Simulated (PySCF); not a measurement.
**How ionic is MAt along the alkali metals?**

PBE0 in PySCF with def2-SVP on every atom (core potentials on Rb, Cs, At), for the lowest determinant that a PBE0 search found; no spin–orbit coupling. A negative dipole means M(+)At(−).

| M | state (unpaired electrons) | Re (Å) | μ (D) |
| --- | --- | --- | --- |
| Na | singlet (closed shell) | 2.801 | -8.74 |
| K | singlet (closed shell) | 3.157 | -11.01 |
| Rb | singlet (closed shell) | 3.315 | -11.73 |
| Cs | singlet (closed shell) | 3.471 | -11.85 |

Question: Give the ionic character |μ|/(e·Re) of each, with 1 e·Å = 4.803 D, and the positive end.

Answer: NaAt 65 % (Na positive), KAt 73 % (K positive), RbAt 74 % (Rb positive), CsAt 71 % (Cs positive). Lone pairs and polarisation enter μ too, so this number is only a rough measure of charge transfer.

These are scalar-relativistic numbers at best; spin–orbit coupling would shift them, the dissociation energy most.
